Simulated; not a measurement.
Input:

Input:
```yaml
crystal:
  periodic: [false, false, false]
  atoms:
    - {symbol: C, position_ang: [0.02862427, 0.77403521, -0.04928916]}
    - {symbol: C, position_ang: [-0.73380022, -0.43145510, 0.23926106]}
    - {symbol: C, position_ang: [0.68523912, -0.35673882, -0.07459244]}
    - {symbol: H, position_ang: [0.04451260, 1.84469036, -0.15404392]}
    - {symbol: H, position_ang: [-1.54549687, -0.89019712, -0.32345270]}
    - {symbol: H, position_ang: [1.62060524, -0.86954100, -0.21478018]}
basis:
  gaussian:
    orbitals: cc-pVQZ
hamiltonian:
  xc: pbe
magnetization: {spin_polarized: true, initial_magnetization: 1}
correlation: {method: rpa, electrons: outside_noble_gas}
```

Question: Which total energy does the run end on?

Answer: -116.01404 Eh (RPA@PBE/cc-pVQZ). The basis has 255 functions.

It need not be the lowest isomer of its formula.
